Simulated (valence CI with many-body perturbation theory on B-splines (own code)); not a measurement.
## From CI to CI+MBPT in Bk⁹²⁺

Computed by relativistic CI+MBPT: three valence electrons over a frozen Dirac-Fock core [He], a basis of 11 s, 11 p, 9 d, 7 f, 5 g, 2 h, 1 i functions for each j, with the one-electron correlation potential Σ1 (screened to all orders), the two-electron term Σ2, the three-electron term Σ3, Breit, model QED; selected single and double excitations, second order for the rest (own B-spline code, finite nucleus).

No measured spectrum was set against this ion. As an estimate, large intervals hold to a few tenths of a per cent, small ones and those within an open d or f shell to about a per cent.

Each rung adds one term. CI alone is the Dirac-Coulomb CI over the frozen core; QED comes last and gives the full result, which names the levels. Energies are above (2s^2 2p1/2) J=1/2 on the same rung, in Ry.

Levels are named by their leading jj configuration (3d3/2^4 stands for four electrons in 3d with j = 3/2), which in mixed levels can hold well under half, so a name can repeat and another be missing. Letters in brackets count levels of one name in rising energy.

| Level | CI alone |
| --- | --- |
| (2s 2p1/2^2) J=1/2 | 32.4 |
| (2s^2 2p3/2) J=3/2 | 395.5 |
| (2s 2p1/2 2p3/2) J=3/2 [a] | 418.7 |
| (2s 2p1/2 2p3/2) J=5/2 | 423.9 |
| (2s 2p1/2 2p3/2) J=3/2 [b] | 431.2 |
| (2s 2p1/2 2p3/2) J=1/2 | 430.4 |
| (2p1/2^2 2p3/2) J=3/2 | 463.8 |
| (2s 2p3/2^2) J=5/2 | 816.8 |
| (2s 2p3/2^2) J=1/2 | 826.8 |
| (2s 2p3/2^2) J=3/2 | 828.0 |
| (2p1/2 2p3/2^2) J=3/2 | 853.9 |
| (2p1/2 2p3/2^2) J=5/2 | 857.1 |
| (2p1/2 2p3/2^2) J=1/2 | 861.4 |
| (2p3/2^3) J=3/2 | 1254.4 |
| (2s^2 3s) J=1/2 | 1526.4 |
| (2s^2 3p1/2) J=1/2 | 1536.8 |

Problem. What do these energies become with core correlation, Breit and QED?

Solution. (2s 2p1/2^2) J=1/2 32.9 (+0.46); (2s^2 2p3/2) J=3/2 390.9 (-4.56); (2s 2p1/2 2p3/2) J=3/2 [a] 414.2 (-4.56); (2s 2p1/2 2p3/2) J=5/2 417.3 (-6.60); (2s 2p1/2 2p3/2) J=3/2 [b] 425.8 (-5.47); (2s 2p1/2 2p3/2) J=1/2 425.9 (-4.52); (2p1/2^2 2p3/2) J=3/2 459.2 (-4.63); (2s 2p3/2^2) J=5/2 806.6 (-10.20); (2s 2p3/2^2) J=1/2 818.5 (-8.26); (2s 2p3/2^2) J=3/2 818.6 (-9.38); (2p1/2 2p3/2^2) J=3/2 844.4 (-9.50); (2p1/2 2p3/2^2) J=5/2 845.8 (-11.27); (2p1/2 2p3/2^2) J=1/2 852.4 (-8.94); (2p3/2^3) J=3/2 1240.5 (-13.91); (2s^2 3s) J=1/2 1521.3 (-5.11); (2s^2 3p1/2) J=1/2 1531.6 (-5.22).

Problem. How does the ionisation energy move along the ladder, and which term matters most?

Solution. CI alone 36242, + Σ1 36243, + Σ2 36243, + Σ3 36243, + Breit 36152, + QED 36143 eV. The largest step is Breit, -91 eV. NIST lists 36200 ± 400 eV (theoretical).

Time and hardware: the run behind this needed 1.9 min of wall time on one thread of Arm Neoverse V2. The host was shared with other jobs.
